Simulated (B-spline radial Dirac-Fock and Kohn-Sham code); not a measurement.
**Neutral fermium: differential elastic cross section for electrons at 1.05 keV**

Method: relativistic (Dirac) partial waves in the static field of the Dirac-Fock atom with Furness-McCarthy exchange, without polarisation or absorption potentials. Computed with an atomic code on a B-spline grid.

The run's input, task.json:

```json
{"items": [{
  "Z": 100,
  "q": 0,
  "cfg": [[1, 0, 2], [2, 0, 2], [2, 1, 6], [3, 0, 2], [3, 1, 6], [3, 2, 10], [4, 0, 2], [4, 1, 6], [4, 2, 10], [4, 3, 14], [5, 0, 2], [5, 1, 6], [5, 2, 10], [5, 3, 12], [6, 0, 2], [6, 1, 6], [7, 0, 2]],
  "A": 257,
  "rrms": 5.8852,
  "do": "elastic",
  "energies": [[1050.0, 0]],
  "theta": [0, 10, 20, 30, 40, 50, 60, 70, 80, 90, 100, 110, 120, 130, 140, 150, 160, 170, 180]
}]}
```

Run with: `python xray2_run.py task.json out`

| θ (°) | dσ/dΩ (a₀²/sr) | Sherman function |
| --- | --- | --- |
| 0 | 265 | 0.000 |
| 10 | 19.7 | 0.002 |
| 20 | 2.62 | -0.016 |
| 30 | 0.847 | -0.036 |
| 40 | 0.506 | 0.069 |
| 50 | 0.393 | 0.132 |
| 60 | 0.151 | 0.061 |
| 70 | 0.0534 | -0.490 |
| 80 | 0.208 | -0.055 |
| 90 | 0.286 | 0.086 |
| 100 | 0.121 | 0.239 |
| 110 | 0.00966 | -0.767 |
| 120 | 0.180 | -0.252 |
| 130 | 0.358 | -0.141 |
| 140 | 0.225 | -0.122 |
| 150 | 0.0104 | -0.433 |
| 160 | 0.214 | 0.014 |
| 170 | 0.800 | 0.002 |
| 180 | 1.13 | 0.000 |

The total elastic cross section is 11.8 a₀², the first transport cross section 2.69 a₀² and the second, weighted with (3/2) sin²θ, 2.85 a₀². The mean deflection is ⟨1 − cos θ⟩ = 0.229, and 10 % of the collisions scatter beyond 90°.

On this grid of angles the cross section has minima near 70°, 110°, 150°, from interference among the few low partial waves with large phase shifts.

Phase shifts modulo π (rad) for κ = −1 to −5: -0.301, 0.472, 1.444, -0.768, 0.345.
